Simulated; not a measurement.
Someone proposes this structure and relaxes it. C4H8Cl2 (intended: SMILES CC(CCl)CCl), every atom displaced at random, sigma 0.20 A.

```xyz
14

C      0.0651     1.3918     0.8666
C      0.0904     0.0674    -0.1157
C      1.1549    -0.4483    -0.7821
Cl     1.7910    -1.1967     0.5467
C     -1.0922    -0.7398     0.1720
Cl    -1.7318    -2.0301    -0.9932
H      0.3346     1.0860     1.9246
H      0.8505     2.2557     0.0687
H     -0.3783     1.9682     0.4306
H     -0.4662     0.2982    -1.4804
H      1.7698     0.2119    -0.9649
H      0.8832    -1.1595    -0.9158
H     -1.0614    -1.3337     1.2173
H     -2.2095    -0.3710     0.0257
```
Charge 0, spin multiplicity 1.

Q: What does the optimisation end at, by B3LYP (VWN5)-D3(BJ)/def2-TZVP, restricted?

A: After 12 energy evaluations the energy has fallen by 1363.5 kJ/mol and the intended bonds are there. Against the start: Newly counted as bonds: C1–H8 (1.41 → 1.09 Å), C2–H10 (1.49 → 1.10 Å). The end point (C1): minimum.

Final geometry:
```xyz
14

C      0.0659     1.3854     0.5849
C     -0.1160     0.1873    -0.3498
C      1.1866    -0.5560    -0.6113
Cl     1.9026    -1.2737     0.8906
C     -1.2194    -0.7153     0.1834
Cl    -1.6555    -2.0318    -0.9770
H      0.3652     1.0633     1.5829
H      0.8389     2.0551     0.2038
H     -0.8611     1.9547     0.6708
H     -0.4351     0.5565    -1.3315
H      1.9417     0.1164    -1.0115
H      1.0363    -1.3861    -1.2954
H     -0.9180    -1.2060     1.1057
H     -2.1319    -0.1497     0.3543
```

Bonds are judged by distance (1.2 times the sum of covalent radii, 1.32 for bridging hydrogen, 1.5 where pieces are held stiffly; atoms across a flat four-ring of two O, N, S or halogen bridges, and doubly bridged s-block atoms, are not joined).
